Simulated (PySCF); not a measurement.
AlN, triplet, geometry from GFN2-xTB (such geometries of metal compounds can be far from the true shape), with bond 2-1 at 1.8 times its length.

PySCF was given this input:
```python
from pyscf import gto, scf, mcscf, mrpt
import numpy

mol = gto.M(
    atom='''
Al   -0.00000000   -0.00000000   -0.59733437
N     0.00000000    0.00000000    2.47467096
''',
    basis='sto-3g',
    spin=2,
    verbose=3,
)

mf = scf.ROHF(mol)
mf.kernel()
mc = mcscf.CASSCF(mf, 5, 4)
mc.fix_spin_(ss=2.0)
mc.kernel()
occ = numpy.linalg.eigvalsh(mc.fcisolver.make_rdm1(mc.ci, mc.ncas, mc.nelecas))[::-1]
ss = mc.fcisolver.spin_square(mc.ci, mc.ncas, mc.nelecas)[0]
print('natural occupations', occ.round(4), ' <S^2>', round(ss, 4))
e2 = mrpt.NEVPT(mc).kernel()
print('E(NEVPT2) = %.10f' % (mc.e_tot + e2))
```

Q: What total energy does CASSCF(4,5)+NEVPT2/STO-3G in PySCF give?

A: -292.5673 Eh

Q: Predict the number of basis functions from CASSCF(4,5)+NEVPT2/STO-3G.

A: 14

Q: Estimate the natural occupations of the active orbitals that CASSCF(4,5)+NEVPT2/STO-3G returns for this input.

A: 1.93, 1.00, 1.00, 0.04, 0.04

Q: What is the computed SCF-reference dipole moment (CASSCF(4,5)+NEVPT2/STO-3G)?

A: 7.70 D

Q: What is the computed NEVPT2 correction (CASSCF(4,5)+NEVPT2/STO-3G)?

A: -0.0454 Eh

Q: Predict the SCF-reference Mulliken (on the basis functions themselves) charges in atom order from CASSCF(4,5)+NEVPT2/STO-3G.

A: Al1 0.56, N2 -0.56

These values belong to the state on which the SCF and CASSCF converged, which isn't shown to be the lowest. The active space holds two degenerate π pairs and one σ orbital, but no antibonding σ* orbital, so it can't describe the stretched σ bond breaking into neutral atoms.
